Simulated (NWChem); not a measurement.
|  | SMILES | formula | geometry optimised at |
|---|---|---|---|
| A | [Al]([OH])([OH])[I] | AlH2O2I | PBE0/def2-SVP |
| B | [Br][ZrH2][Br] | ZrH2Br2 | PBE0/def2-SVP |
| C | [Al]([OH])([OH])[Br] | AlH2O2Br | PBE0/def2-SVP |
| D | [OH][AlH][OH] | AlH3O2 | PBE0/def2-SVP |

Problem. Rank by lowest singlet excitation energy, lowest first, as NWChem gives it at PBE/def2-SVPD, TDA; def2 core potentials past Kr. Flexible species stand in one conformer each, which need not be the lowest.

Solution. B (3.73 eV), A (4.93 eV), C (5.59 eV), D (6.43 eV)
